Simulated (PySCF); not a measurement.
These compounds are isomers of formula C$_{8}$H$_{12}$N$_{2}$.

A. `InChI=1S/C8H12N2/c1-6-5-9-10(2)8(6)7-3-4-7/h5,7H,3-4H2,1-2H3`
B. SMILES C(/C(=N/N=C(\C=C)C)C)=C
C. SMILES n1n(CC=C)c(CC)cc1

Spectrum 1. ¹H NMR (400 MHz, computed): δ 6.78 (m, 1H), 6.35 (m, 1H), 5.67 (m, 1H), 5.61 (m, 1H), 5.59 (m, 1H), 5.53 (m, 1H), 2.20 (s, 3H), 1.78 (s, 3H). ¹³C{¹H} NMR (computed): δ 147.4 (CH), 135.5 (C), 135.0 (CH), 131.4 (C), 125.2 (CH2), 120.6 (CH2), 21.6 (CH3), 12.5 (CH3).

Spectrum 2. ¹H NMR (400 MHz, computed): δ 7.18 (s, 1H), 3.95 (s, 3H), 2.22 (s, 3H), 1.74 (m, 1H), 0.89 (m, 2H), 0.56 (m, 2H). ¹³C{¹H} NMR (computed): δ 142.4 (C), 141.4 (CH), 120.6 (C), 38.4 (CH3), 11.6 (CH3), 8.5 (CH), 7.2 (CH2).

Spectrum 3. ¹H NMR (400 MHz, computed): δ 7.43 (m, 1H), 6.20 (m, 1H), 6.19 (m, 1H), 5.61 (m, 1H), 5.46 (m, 1H), 4.92 (d, 2H), 2.89 (q, 2H), 1.15 (t, 3H). ¹³C{¹H} NMR (computed): δ 148.8 (C), 146.2 (CH), 141.9 (CH), 123.0 (CH2), 111.2 (CH), 58.2 (CH2), 22.8 (CH2), 18.3 (CH3).

PySCF 2.14.0 with density-fitted response routines calculation with structure optimised with GFN2-xTB and PBE0/pcSseg-1 with gauge-including orbitals; isolated molecule, single conformer, no relativistic terms, fast rotation and ring inversion assumed for equivalent nuclei.

Chemical shifts δ = σref − σ; TMS for ¹H, ¹³C, all at this level. Where no couplings were computed, multiplicities follow the n + 1 count of equivalent neighbours, and m marks all less simple cases (inequivalent or close neighbours, rings, F or P nearby). Shifts are as computed. Against solution values, carbons near 30 ppm lie about +3 ppm off and those near 130 ppm about +5 ppm. Of 1211 compounds with measured shifts, 218 miss one by over three times the rms of a fit or turn the order of signals round; such compounds aren't used in these exercises.

Match each spectrum to its structure.

Results:

1–B, 2–A, 3–C.

- Spectrum 1 (B): 8 ¹³C signals; δC 147.4 is an alkene CH; δC 135.0 is an alkene CH.
- Spectrum 2 (A): 7 ¹³C signals; δC 141.4 is an aromatic CH next to a ring nitrogen; δC 38.4 is a methyl carbon bonded to N.
- Spectrum 3 (C): 8 ¹³C signals; δC 146.2 is an alkene CH; δC 141.9 is an aromatic CH next to a ring nitrogen.

Time and hardware: 3 timed runs behind this (PBE0/pcSseg-1 NMR shielding; inputs of 22 atoms) needed 31 to 51 s of wall time each, on one thread of various AMD EPYC, Arm Neoverse and Intel Xeon processors. The hosts were shared, so the times are rough.
